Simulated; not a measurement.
Input:

Input:
```yaml
crystal:
  periodic: [false, false, false]
  atoms:
    - {symbol: Ti, position_ang: [0.05778449, -0.02281639, -0.01530424]}
    - {symbol: O, position_ang: [1.56338474, -0.61730750, -0.41406301]}
    - {symbol: F, position_ang: [-0.65315355, -0.40418289, 1.67996416]}
    - {symbol: F, position_ang: [-0.87777274, 1.00867407, -1.27449778]}
basis:
  gaussian:
    orbitals: def2-TZVPD
hamiltonian:
  xc: {name: B2PLYP}
total_charge: -1
magnetization: {spin_polarized: true, initial_magnetization: 1}
correlation: {electrons: outside_noble_gas}
```

Question: Predict the final energy.

Answer: -1124.36622 Eh (B2PLYP/def2-TZVPD). The basis has 168 functions.

The spin state was set by rule; other spins were not relaxed.
